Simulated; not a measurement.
Ionisation ladder of ytterbium, from Yb22+ to Yb43+. Each ion is in the ground configuration listed by NIST, and IE = E(next ion) - E(this ion). All-electron calculation, scalar-relativistic Kohn-Sham, PBE, spin-unpolarised, spherical densities, point nucleus. Program: a radial shooting solver on a logarithmic mesh with Libxc functionals.

species      configuration  E (hartree)  IE, Delta-SCF (eV)  -e(HOMO) (eV)  HOMO  <r> HOMO (bohr)  IE, NIST (eV)       kind  error (eV)
Yb22+        [Kr] 4d10 4f2  -13866.8996              615.45         593.44    4f            0.502            610     theory        +5.5
Yb23+        [Kr] 4d10 4f1  -13844.2823              660.33         637.76    4f            0.493            651     theory        +9.3
Yb24+            [Kr] 4d10  -13820.0155              887.98         865.93    4d            0.494            882     theory        +6.0
Yb25+             [Kr] 4d9  -13787.3829              933.37         911.03    4d            0.490            924     theory        +9.4
Yb26+             [Kr] 4d8  -13753.0821              979.39         956.75    4d            0.485            971     theory        +8.4
Yb27+             [Kr] 4d7  -13717.0901              1026.0         1003.1    4d            0.480           1019     theory        +7.0
Yb28+             [Kr] 4d6  -13679.3844              1073.3         1050.0    4d            0.476           1065     theory        +8.3
Yb29+             [Kr] 4d5  -13639.9425              1121.1         1097.6    4d            0.472           1114     theory        +7.1
Yb30+             [Kr] 4d4  -13598.7425              1169.5         1145.7    4d            0.468           1175     theory        -5.5
Yb31+             [Kr] 4d3  -13555.7631              1218.5         1194.5    4d            0.464           1224     theory        -5.5
Yb32+             [Kr] 4d2  -13510.9829              1268.1         1243.8    4d            0.460           1275     theory        -6.9
Yb33+             [Kr] 4d1  -13464.3814              1318.2         1293.6    4d            0.456           1324     theory        -5.8
Yb34+                 [Kr]  -13415.9386              1539.5         1515.0    4p            0.452           1516     theory       +23.5
Yb35+    [Ar] 3d10 4s2 4p5  -13359.3635              1590.4         1565.7    4p            0.449           1564     theory       +26.4
Yb36+    [Ar] 3d10 4s2 4p4  -13300.9189              1641.5         1616.7    4p            0.446           1618     theory       +23.5
Yb37+    [Ar] 3d10 4s2 4p3  -13240.5941              1692.9         1668.0    4p            0.443           1668     theory       +24.9
Yb38+    [Ar] 3d10 4s2 4p2  -13178.3806              1744.5         1719.5    4p            0.441           1789     theory       -44.5
Yb39+    [Ar] 3d10 4s2 4p1  -13114.2714              1796.2         1771.1    4p            0.438           1845     theory       -48.8
Yb40+        [Ar] 3d10 4s2  -13048.2611              1989.9         1964.0    4s            0.426           1978     theory       +11.9
Yb41+        [Ar] 3d10 4s1  -12975.1319              2043.7         2017.4    4s            0.423           2036  semi-emp.        +7.3
Yb42+            [Ar] 3d10  -12900.0281              3465.0         3407.2    3d            0.190           3443     theory       +22.0
Yb43+             [Ar] 3d9  -12772.6900              3585.0         3526.4    3d            0.188           3555     theory       +30.0

Reference values: NIST Atomic Spectra Database (exp. = measured, semi-emp. = semi-empirical, theory = theoretical value adopted there). Errors are taken from the NIST values before rounding. The ionisation energy per charge of the ion left behind rises most, in proportion, at Yb42+ ([Ar] 3d10), from 48.659 to 80.582 eV. Spin polarisation and multiplet splitting are left out, so open shells lie too high by an amount that depends on their filling. Spin-orbit splitting is averaged out at the scalar-relativistic level.

Beside tabulated values, note that spin-unpolarised runs miss the spin-polarisation part of the exchange energy of open shells.

Timing: 23 timed runs behind this needed 0.08 to 0.12 s of wall time each (median 0.1 s), on one thread (processor not recorded).
